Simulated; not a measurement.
Values are calculated unless marked as measured or tabulated.
All-electron atom: neutral astatine in [Hg] 6p5 (the NIST ground configuration).

Code: a radial shooting solver on a logarithmic mesh with Libxc functionals. Model: Dirac Kohn-Sham, PBE, spin-unpolarised, spherical densities, point nucleus; open shells fill j = l - 1/2 first.

Energy parts (hartree):
| part | energy |
|---|---|
| total | -22927.6745 |
| kinetic | 27082.0104 |
| electron-nucleus | -58354.1453 |
| Hartree | 8760.1805 |
| exchange-correlation | -415.7201 |

Orbitals (lengths in bohr, moments of r in powers of bohr; r(90%) holds 90 % of the orbital's charge):
| orbital | occ. | eigenvalue (hartree) | r(90%) | <r^4> | <1/r> | small-component weight |
|---|---|---|---|---|---|---|
| 1s1/2 | 2 | -3519.040 | 0.0281 | 2.949e-07 | 107.4 | 1.06e-01 |
| 2s1/2 | 2 | -637.3209 | 0.100 | 0.00004160 | 26.72 | 2.47e-02 |
| 2p1/2 | 2 | -612.7564 | 0.0872 | 0.00002434 | 26.64 | 2.48e-02 |
| 2p3/2 | 4 | -517.1800 | 0.0995 | 0.00004102 | 20.80 | 2.15e-02 |
| 3s1/2 | 2 | -155.4573 | 0.244 | 0.001493 | 9.780 | 8.35e-03 |
| 3p1/2 | 2 | -144.3616 | 0.235 | 0.001286 | 9.682 | 8.30e-03 |
| 3p3/2 | 4 | -122.8147 | 0.259 | 0.001886 | 8.149 | 7.36e-03 |
| 3d3/2 | 4 | -104.8118 | 0.233 | 0.001222 | 8.051 | 7.25e-03 |
| 3d5/2 | 6 | -100.2828 | 0.240 | 0.001368 | 7.719 | 7.00e-03 |
| 4s1/2 | 2 | -36.59813 | 0.520 | 0.03192 | 4.167 | 2.92e-03 |
| 4p1/2 | 2 | -31.73446 | 0.527 | 0.03331 | 4.054 | 2.82e-03 |
| 4p3/2 | 4 | -26.35379 | 0.576 | 0.04774 | 3.526 | 2.46e-03 |
| 4d3/2 | 4 | -18.48855 | 0.595 | 0.05337 | 3.334 | 2.26e-03 |
| 4d5/2 | 6 | -17.48561 | 0.611 | 0.05925 | 3.218 | 2.17e-03 |
| 4f5/2 | 6 | -7.23756 | 0.653 | 0.07889 | 2.905 | 1.81e-03 |
| 4f7/2 | 8 | -6.99895 | 0.662 | 0.08335 | 2.861 | 1.78e-03 |
| 5s1/2 | 2 | -6.81488 | 1.12 | 0.6928 | 1.770 | 8.35e-04 |
| 5p1/2 | 2 | -5.07957 | 1.20 | 0.8978 | 1.651 | 7.46e-04 |
| 5p3/2 | 4 | -3.98423 | 1.32 | 1.334 | 1.458 | 6.29e-04 |
| 5d3/2 | 4 | -1.52280 | 1.64 | 3.163 | 1.196 | 4.41e-04 |
| 5d5/2 | 6 | -1.37914 | 1.70 | 3.645 | 1.152 | 4.15e-04 |
| 6s1/2 | 2 | -0.70034 | 2.85 | 28.64 | 0.6634 | 1.49e-04 |
| 6p1/2 | 2 | -0.31999 | 3.55 | 70.10 | 0.5414 | 9.86e-05 |
| 6p3/2 | 3 | -0.21208 | 4.17 | 133.7 | 0.4605 | 7.16e-05 |

The highest occupied level is 6p3/2 at -5.771 eV. For comparison, the ionisation energy in NIST's Atomic Spectra Database is 9.318 eV (measured). In exact Kohn-Sham theory the highest level is minus the ionisation energy, but local and semilocal functionals leave it too shallow, through self-interaction and a potential that decays too fast; potentials with the right tail come closer. Summed over all electrons, <r^2> = 76.31 bohr^2, which gives a Langevin (diamagnetic) susceptibility term of -60.4 x 10^-6 cm^3/mol.

Beside tabulated values, note that spin-unpolarised runs miss the spin-polarisation part of the exchange energy of open shells.

Timing: the run behind this needed 0.14 s of wall time on one thread (processor not recorded).
